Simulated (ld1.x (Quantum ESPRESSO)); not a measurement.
# Pseudopotential generation for iodine (I): PAW, PBE, scalar-relativistic.

```
Element                 : I (Z = 53)
Generator               : ld1.x (Quantum ESPRESSO) 7.5
Type                    : PAW
Functional              : PBE
Relativity              : scalar-relativistic
Frozen core             : [Ar] 3d10
Valence charge          : 25
Reference configuration : 4s2 4p6 4d10 5s2 5p3 (charge +2)
Partial waves           : 4s (bound): rcut 0.95, rcutus 1.20 bohr; 5s (bound): rcut 0.95, rcutus 1.20 bohr; 4p (bound): rc 0.35 bohr; 5p (bound): rc 0.35 bohr; 4d (bound): rcut 1.10, rcutus 1.45 bohr; 4d channel at -4.9 Ry: rcut 1.10, rcutus 1.45 bohr
Local potential         : all-electron potential smoothed inside 0.35 bohr (lloc = -1)
Core correction         : Bessel-smoothed model core inside 0.35 bohr
Augmentation charge     : BESSEL, radius 0.30 bohr
```

All-electron outer shells of the reference configuration (PBE, scalar-relativistic, ld1.x):

| shell | level (eV) | outermost node (bohr) | outermost maximum (bohr) |
| --- | --- | --- | --- |
| 3d | -626.52 | – | 0.23 |
| 4s | -201.00 | 0.37 | 0.68 |
| 4p | -147.95 | 0.37 | 0.72 |
| 4d | -70.59 | 0.35 | 0.78 |
| 5s | -36.00 | 0.88 | 1.68 |
| 5p | -24.48 | 0.96 | 1.92 |

(1) Does this generation succeed?

## Answers

(1) No. ld1.x (Quantum ESPRESSO) 7.5 stopped with "invmat: error in DGETRF": a PAW channel has rcut = rcutus, so it is not pseudised and its block of the matrix B = ⟨φ|χ⟩ is zero. The 4p radius of 0.35 bohr lies inside the outermost node of the all-electron wave at 0.37 bohr.

Timing: the run behind this lasted 0.66 s of wall time on one thread (processor not recorded).
